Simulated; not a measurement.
Lr, 103 electrons, occupied as [Rn] 5f14 7s2 7p1.

All-electron calculation, Dirac Kohn-Sham, BP86, spin-unpolarised, spherical densities, finite nucleus; open shells are shared between the two j in proportion to 2j + 1; Fermi nuclear charge, rms radius 5.95 fm (estimated from 0.836 A^(1/3) + 0.57 fm). Program: a radial shooting solver on a logarithmic mesh with Libxc functionals.

Energy parts (hartree):
| part | energy |
|---|---|
| total | -37729.8661 |
| kinetic | 49655.4664 |
| electron-nucleus | -100610.1482 |
| Hartree | 13822.5607 |
| exchange-correlation | -597.7450 |

Orbitals (lengths in bohr, moments of r in powers of bohr; <r^-3> diverges for s and p1/2; r(max) is where P^2 peaks):
\begin{tabular}{lrrrrrrr}
orbital & occ. & eigenvalue (hartree) & <r^-3> & <r^4> & <r^2> & r(max) & small-component weight \\ \hline
1s1/2 & 2 & -5632.484 & - & 1.047e-07 & 0.0001871 & 0.006496 & 1.67e-01 \\
2s1/2 & 2 & -1100.392 & - & 0.00001331 & 0.002699 & 0.04045 & 4.03e-02 \\
2p1/2 & 2 & -1067.468 & - & 7.268e-06 & 0.001799 & 0.02771 & 4.06e-02 \\
2p3/2 & 4 & -816.3923 & 53720 & 0.00001720 & 0.002952 & 0.03820 & 3.25e-02 \\
3s1/2 & 2 & -287.4135 & - & 0.0004736 & 0.01759 & 0.1151 & 1.40e-02 \\
3p1/2 & 2 & -271.8260 & - & 0.0003908 & 0.01556 & 0.1056 & 1.41e-02 \\
3p3/2 & 4 & -212.2990 & 14020 & 0.0007286 & 0.02156 & 0.1261 & 1.16e-02 \\
3d3/2 & 4 & -187.7971 & 2523 & 0.0004474 & 0.01594 & 0.09607 & 1.15e-02 \\
3d5/2 & 6 & -176.6413 & 1801 & 0.0005293 & 0.01750 & 0.1013 & 1.10e-02 \\
4s1/2 & 2 & -77.86826 & - & 0.009118 & 0.07984 & 0.2550 & 5.32e-03 \\
4p1/2 & 2 & -70.49587 & - & 0.008984 & 0.07834 & 0.2498 & 5.23e-03 \\
4p3/2 & 4 & -54.12521 & 3936 & 0.01551 & 0.1035 & 0.2882 & 4.30e-03 \\
4d3/2 & 4 & -42.52603 & 681.3 & 0.01527 & 0.1000 & 0.2746 & 4.08e-03 \\
4d5/2 & 6 & -39.67386 & 470.8 & 0.01757 & 0.1075 & 0.2850 & 3.87e-03 \\
4f5/2 & 6 & -24.39386 & 123.9 & 0.01575 & 0.09570 & 0.2364 & 3.53e-03 \\
4f7/2 & 8 & -23.58774 & 114.0 & 0.01682 & 0.09912 & 0.2409 & 3.44e-03 \\
5s1/2 & 2 & -18.26774 & - & 0.1442 & 0.3216 & 0.5156 & 1.89e-03 \\
5p1/2 & 2 & -15.15311 & - & 0.1639 & 0.3400 & 0.5243 & 1.79e-03 \\
5p3/2 & 4 & -10.80402 & 1037 & 0.2879 & 0.4499 & 0.5997 & 1.42e-03 \\
5d3/2 & 4 & -6.25284 & 155.7 & 0.4299 & 0.5358 & 0.6307 & 1.19e-03 \\
5d5/2 & 6 & -5.61644 & 105.1 & 0.5059 & 0.5803 & 0.6539 & 1.11e-03 \\
6s1/2 & 2 & -2.67302 & - & 3.456 & 1.547 & 1.074 & 4.62e-04 \\
6p1/2 & 2 & -1.72219 & - & 5.467 & 1.908 & 1.157 & 3.74e-04 \\
6p3/2 & 4 & -1.04428 & 146.9 & 12.45 & 2.843 & 1.379 & 2.48e-04 \\
5f5/2 & 6 & -0.57162 & 15.81 & 2.860 & 1.160 & 0.7559 & 6.38e-04 \\
5f7/2 & 8 & -0.47409 & 14.00 & 3.466 & 1.254 & 0.7725 & 6.03e-04 \\
7s1/2 & 2 & -0.24449 & - & 248.6 & 12.59 & 2.832 & 5.22e-05 \\
6d3/2 & 0 & -0.13127 & 7.697 & 170.0 & 9.022 & 1.947 & 8.24e-05 \\
7p1/2 & 0.333333 & -0.10506 & - & 819.7 & 22.19 & 3.601 & 2.80e-05 \\
6d5/2 & 0 & -0.10237 & 4.464 & 261.7 & 11.09 & 2.108 & 6.69e-05 \\
7p3/2 & 0.666667 & -0.06494 & 8.650 & 1947 & 34.29 & 4.507 & 1.80e-05 \\
\end{tabular}

The highest occupied level is 7p3/2 at -1.767 eV. The configuration is held as typed, so some empty levels lie below it. Summed over all electrons, <r^2> = 102.9 bohr^2, which gives a Langevin (diamagnetic) susceptibility term of -81.5 x 10^-6 cm^3/mol. The density falls to 0.001 e/bohr^3 at r = 5.25 bohr.

The calculation behind this took 0.32 s on one thread (processor not recorded).
